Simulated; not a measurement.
A set of 12 reactions (redistribution), with CCSD(T)/CBS values in kJ/mol:

```tsv
reaction	ΔE
`C[O][GaH][OH]` + `CC(=S)[O][GeH3]` → `C[O][GaH][CH3]` + `OC(=S)[O][GeH3]`	40.4
`ClB1O[SiH2]1` + `C[B](C)[GeH3]` → `[GeH3][B]1O[SiH2]1` + `CB(C)Cl`	-32.2
`C[Si](O)(O)F` + `CB(N)F` → `C[Si](C)(O)O` + `NB(F)F`	34.5
`C[O][Sn]([Cl])([Cl])[SeH]` + `CO[Si](S)(Cl)Cl` → `C[O][Sn]([SH])([Cl])[Cl]` + `CO[Si](Cl)(Cl)[SeH]`	17.9
`FB[O][GeH3]` + `FC(F)(F)O[SiH](Cl)Cl` → `FBOC(F)(F)F` + `Cl[SiH](Cl)[O][GeH3]`	-15.5
`CC[Si]SC` + `[SH][Zn][Cl]` → `CS[Si]S` + `C[CH2][Zn][Cl]`	-4.6
`CCB(C)F` + `FC(F)(F)C1=CC(C(F)(F)F)=[O+][In-]([F])([F])[O]1` → `C[B-]1(F)OC(C(F)(F)F)=CC(C(F)(F)F)=[O+]1` + `C[CH2][In]([F])[F]`	-9.3
`CB(C)BN` + `[SiH3]N[SiH2]Cl` → `CBBN` + `C[SiH2]N[SiH2]Cl`	-0.9
`O[SiH2][GaH][SiH3]` + `B/C=C/CC` → `B/C=[CH]\[GaH][SiH3]` + `CC[SiH2]O`	-16.0
`B[SiH2][SbH][CH3]` + `N[SiH3]` → `B[SiH2][SiH3]` + `[CH3][SbH][NH2]`	128.3
`[OH][SnH3]` + `C[SiH2]BCl` → `[OH][SnH2][Cl]` + `B[SiH2]C`	-0.5
`BC(B)C` + `[F][Al]1[SiH2][S]1` → `[BH2][Al]1[SiH2][S]1` + `BC(C)F`	286.9
```

Program: an electronic-structure code. Geometries: PBE0-D4/def2-TZVP. ΔE: electronic, gas phase. CBS: MP2 limit from def2 TZ/QZ plus the TZ coupled-cluster correction, frozen cores. This one scheme is used for every species. Double bonds are as drawn, so ΔE can hold a change between cis and trans. Functionals use def2-TZVPP. B3LYP here is the variant with VWN-RPA as its local correlation; programs differ in this. Elements past krypton have def2 core potentials. For Ga, Ge, In, Sb, Se, Sn outer-core shells are correlated without core-valence functions, which leaves a few kJ/mol of doubt a bond. Scalar relativity is left out up to krypton. Each species was taken in one conformer, which may not be the lowest. Close contacts that the SMILES don't draw, and that count in the energies: H···B 1.38 Å in `B[SiH2][SbH][CH3]`.

**Question.** Give the mean, mean absolute and largest difference (level minus CCSD(T)/CBS, kJ/mol) for: r2SCAN-D4, PBE0-D4, B3LYP-D4, r2SCAN, HF/def2-TZVPP, MP2/def2-TZVPP, SCS-MP2/def2-TZVPP, CCSD/def2-TZVPP, CCSD(T)/def2-TZVPP, MP2/def2-QZVPP, SCS-MP2/def2-QZVPP, HF/CBS(def2), MP2/CBS(def2), CCSD/CBS(def2). (Best estimate.)

**Answer.** The calculation gave: 
| level | mean | mean absolute | largest |
| --- | --- | --- | --- |
| r2SCAN-D4 | -1.9 | 5.9 | -13.0 |
| PBE0-D4 | -2.5 | 7.7 | -16.4 |
| B3LYP-D4 | -2.8 | 6.0 | -12.9 |
| r2SCAN | -2.0 | 5.9 | -13.4 |
| HF/def2-TZVPP | -4.5 | 14.9 | -66.4 |
| MP2/def2-TZVPP | 0.6 | 6.7 | 16.5 |
| SCS-MP2/def2-TZVPP | -1.0 | 3.3 | -7.0 |
| CCSD/def2-TZVPP | -2.2 | 3.4 | -17.0 |
| CCSD(T)/def2-TZVPP | -1.9 | 3.6 | -8.6 |
| MP2/def2-QZVPP | 2.0 | 5.9 | 20.5 |
| SCS-MP2/def2-QZVPP | 0.4 | 2.4 | 9.5 |
| HF/CBS(def2) | -3.5 | 15.4 | -66.7 |
| MP2/CBS(def2) | 2.5 | 5.9 | 22.8 |
| CCSD/CBS(def2) | -0.3 | 2.4 | -9.9 |

The largest T1 diagnostic in the set is 0.016, for `FC(F)(F)C1=CC(C(F)(F)F)=[O+][In-]([F])([F])[O]1` (customary mark 0.02).

CCSD(T)/CBS is a level of theory with its own doubt, and the functionals carry their triple-zeta basis error, so these figures describe this set and don't rank the functionals.

Wall-clock times of runs on species here (4 to 20 atoms): PBE0-D4/def2-TZVPP single point (48 runs), 0.6 to 17 s each on 2 to 11 threads, plus one NVIDIA H100 GPU for 8 of the runs; B3LYP-D4/def2-TZVPP single point (48 runs), 0.85 to 24 s each on 2 to 11 threads, plus one NVIDIA H100 GPU for 8 of the runs; MP2/def2-QZVPP single point (41 runs), 3.6 to 69 s each on 2 to 11 threads, plus one NVIDIA H100 GPU for 8 of the runs; CCSD(T)/def2-QZVPP single point (5 runs), 14 s to 1.9 min each on 2 to 4 threads, plus one NVIDIA H100 GPU for 3 of the runs; CCSD(T)/def2-TZVPP single point (46 runs), 3.1 s to 9.4 min each on 2 to 11 threads, plus one NVIDIA H100 GPU for 12 of the runs; PBE0-D4/def2-TZVP vibrational analysis (34 runs), 15 s to 4.2 min each on 2 to 4 threads, plus one NVIDIA H100 GPU for 2 of the runs. They ran on various AMD EPYC, Arm Neoverse and Intel Xeon processors (where recorded). Some hosts and some GPUs were shared with other jobs. The program was a development build.
